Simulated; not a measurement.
Values are calculated unless marked as measured or tabulated.
Coherent X-ray form factor from a spherical all-electron density. Level of theory: scalar-relativistic Kohn-Sham, PBE, spin-polarised, spherical densities, finite nucleus; Fermi nuclear charge, rms radius of each element as measured or else 0.836 A^(1/3) + 0.57 fm (a radial shooting solver on a logarithmic mesh with Libxc functionals).

sin(theta)/lambda (1/angstrom)  f0 (electrons)
0.05                                    97.811
0.1                                     94.667
0.15                                    90.382
0.2                                     85.594
0.25                                    80.697
0.3                                     75.945
0.4                                     67.418
0.5                                     60.392
0.6                                     54.632
0.8                                     45.733
1                                       39.157
1.25                                    32.911
1.5                                     27.889
2                                       20.251

The species is in the configuration that NIST lists as its ground one. Which atom or ion scatters so?

Answer. The fermium ion Fm+, [Rn] 5f12 7s1. Extrapolating in s^2 from the first two rows gives f0(0) = 98.9, near the electron count 99; among species with that count, the fall with angle is slower the higher Z, and the table is that of Z = 100; from so few rows the species is fixed only to a neighbour or two.

The run behind this needed 0.39 s on one thread (processor not recorded).
